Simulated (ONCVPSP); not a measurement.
**Building the ONCV potential for C (PBE, scalar-relativistic).**

C, optimised norm-conserving Vanderbilt (ONCV), made with ONCVPSP 4.0.1 (PBE, scalar-relativistic). Core [He], reference 2s2 2p2. Waves: 2s: rc 0.40 bohr, ncon 4, nbas 7, qcut 17.2 1/bohr, 1 projector; 2p: rc 1.95 bohr, ncon 4, nbas 7, qcut 6.9 1/bohr, 2 projectors, debl 1.7 Ha; d scattering state at 0.26 Ha: rc 2.00 bohr, ncon 4, nbas 8, qcut 5 1/bohr, 2 projectors, debl 2.9 Ha. Local part: polynomial inside 0.35 bohr (lpopt 3, dvloc0 1 Ha). Core correction: none.

Task: Is a potential produced?

Result: No. ONCVPSP 4.0.1 stopped with "ERROR pspot: first pseudo wave function has node, program will stop": the optimised pseudo-wave of the first projector has a node, so the radial equation cannot be inverted for a potential. It happened in the s channel.

The ONCVPSP run behind this lasted 0.32 s of wall time on one thread (processor not recorded).
